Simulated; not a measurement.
ZrCu4⁺ (the lowest doublet isomer of a short search). The state is a doublet with charge 1. Geometry PBE-D4/def2-SVP, basis def2-TZVP.

```xyz
5

Zr    0.351    0.409    1.420
Cu   -1.028    1.647   -0.344
Cu   -1.254   -0.770   -0.156
Cu    0.956    0.424   -1.047
Cu    0.974   -1.709    0.127
```

| run | HOMO (eV) | LUMO (eV) |
| --- | --- | --- |
| A | -8.55 | -7.68 |
| B | -8.81 | -8.40 |
| C | -8.48 | -7.85 |
| D | -8.59 | -8.01 |
| E | -9.11 | -6.94 |

In the def2 sets Zr takes a core potential; there is no spin–orbit coupling. The order of the spin states hangs on the level: the quartet lies 0.16 eV below the doublet at PBE0-D4/def2-TZVP, but 0.25 eV above it at LDA (SPW92)/def2-TZVP. The structure comes from a short search, and lower isomers may exist.

HOMO and LUMO are taken over both spins.

The runs used LDA (SPW92), PBE, PBE0, r2SCAN, revPBE. Estimate which is which.

A r2SCAN (0 % exact exchange); B LDA (SPW92) (0 % exact exchange); C revPBE (0 % exact exchange); D PBE (0 % exact exchange); E PBE0 (25 % exact exchange). Exact exchange lowers occupied and raises empty levels; among semilocal functionals meta-GGAs tend to open the gap a little, and such runs are hard to tell apart. The gap grows from 0.41 eV (LDA (SPW92)) to 2.17 eV (PBE0). At r2SCAN-D4/def2-TZVP, PBE0-D4/def2-TZVP the charge 1 doublet is spin-contaminated (final ⟨S²⟩ up to 0.94, 0.75 for a pure state).

Run times: 5 timed runs behind this (inputs of 5 atoms) took 7.5 to 94 s of wall time each (median 33 s), on 4 threads of Arm Neoverse V1. Of these: PBE-D4/def2-TZVP single point, 21 s; PBE0-D4/def2-TZVP single point, 87 s; r2SCAN-D4/def2-TZVP single point, 94 s. The times give a sense of scale, and aren't a controlled comparison. The hosts were shared with other jobs. The program was a development build.
